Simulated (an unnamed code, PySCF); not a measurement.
Spin gap between two states, R1 and P1; the higher of the two is an excited state, each structure at its B3LYP-D3(BJ)/def2-TZVP stationary point, reached from a drawn start (curvature not checked).
R1, C6H4 (SMILES C1=C=CC=CC=1) (charge 0, multiplicity 1):
```xyz
10

C      0.97800     0.29296     0.00000
C     -0.23528     0.99344     0.00000
C     -1.48249     0.34247     0.00000
C     -1.30881    -1.02554     0.00000
C     -0.23372    -1.64624     0.00000
C      1.03785    -1.11264     0.00000
H      1.90650     0.85146     0.00000
H     -0.21586     2.07680     0.00000
H     -2.41885     0.88139     0.00000
H      1.97275    -1.65409     0.00000
```
P1, C6H4 (SMILES C1=C=CC=CC=1) (charge 0, multiplicity 3):
```xyz
10

C      0.988     0.323     0.000
C     -0.214     1.017     0.000
C     -1.432     0.325     0.000
C     -1.408    -1.046     0.000
C     -0.202    -1.742     0.000
C      0.997    -1.078     0.000
H      1.927     0.862     0.000
H     -0.217     2.100     0.000
H     -2.374     0.863     0.000
H      1.934    -1.624     0.000
```

| level | spin gap (eV) | cost |
|---|---|---|
| HF/cc-pVDZ | -0.322 | - |
| HF/cc-pVTZ | -0.247 | - |
| HF/cc-pVQZ | -0.234 | - |
| PBE-D4/def2-TZVPP | 1.500 | ×1 |
| BLYP/def2-TZVPP | 1.563 | ×1 |
| BLYP-D3(BJ)/def2-TZVPP | 1.563 | ×1 |
| revPBE-D4/def2-TZVPP | 1.421 | ×0.6 |
| r2SCAN-D3(BJ)/def2-TZVPP | 1.103 | ×0.7 |
| B97M-V/def2-TZVPP | 1.329 | ×1 |
| B3LYP-D4/def2-TZVPP | 1.385 | ×0.7 |
| PBE0-D3(BJ)/def2-TZVPP | 1.220 | ×0.6 |
| PBE0-D4/def2-TZVPP | 1.220 | ×0.6 |
| BHLYP-D4/def2-TZVPP | 1.018 | ×0.6 |
| M06-2X/def2-TZVPP | 1.419 | - |
| B2PLYP-D3(BJ)/def2-TZVPP | 1.554 | ×1 |
| MP2/cc-pVDZ | 2.342 | - |
| MP2/CBS(cc-pVTZ, cc-pVQZ) | 2.713 | - |
| SCS-MP2/cc-pVDZ | 2.250 | - |
| CCSD(T)/cc-pVDZ | 1.444 | ×1 |
| MP2/CBS(cc-pVTZ, cc-pVQZ) + ΔCCSD(T)/cc-pVTZ | 1.735 | ×20* |

P less R. No zero-point or thermal terms; singlets are restricted closed shells; open shells are unrestricted.

Cores are frozen in the correlated methods. CBS: X⁻³ extrapolation of the correlation energy, Hartree–Fock from the larger set.

Doubts at one or more of the structures used: a spin-contaminated determinant (HF/cc-pVDZ, HF/cc-pVTZ, HF/cc-pVQZ, MP2/cc-pVDZ, MP2/CBS(cc-pVTZ, cc-pVQZ), SCS-MP2/cc-pVDZ, CCSD(T)/cc-pVDZ, MP2/CBS(cc-pVTZ, cc-pVQZ) + ΔCCSD(T)/cc-pVTZ).

Programs: unnamed code; PySCF for M06-2X and the D3/D4 terms. No computed number here is a measurement.

Costs are rough ratios of core time to PBE/def2-TZVPP (about 50 s over the structures, on one shared machine); a dash marks a level with no comparable run of its own. A star marks coupled-cluster runs past 200 virtual orbitals, where the program's memory plan changes under this machine's limit, so their costs aren't comparable with smaller runs.
